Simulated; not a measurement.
HfO₂ (SMILES [O]=[Hf]=[O]), singlet, geometry from GFN2-xTB (such geometries of metal compounds can be far from the true shape) (core potentials on Hf), with bond 2-1 at 1.5 times its length.

The input:
Input:
```yaml
crystal:
  periodic: [false, false, false]
  atoms:
    - {symbol: Hf, position_ang: [0.11643168, -0.00131736, 0.13721368]}
    - {symbol: O, position_ang: [0.83080382, 0.38750232, -2.41242323]}
    - {symbol: O, position_ang: [-1.64056486, -0.24603952, 0.32762113]}
basis:
  gaussian:
    orbitals: def2-SV_P_.json
hamiltonian:
  xc: pbe
scf: {lower_state_search: off}
magnetization: {spin_polarized: true}
```
The basis file holds def2-SV(P) in the JSON format of the Basis Set Exchange.

Q: What does this run give for the total energy, number of basis functions?

A: 
The total energy is -198.0794 Eh and the number of basis functions is 53. The run ended on a closed-shell solution (S² = 0). With the search for lower states off, a broken-symmetry state of this stretched molecule may lie lower.
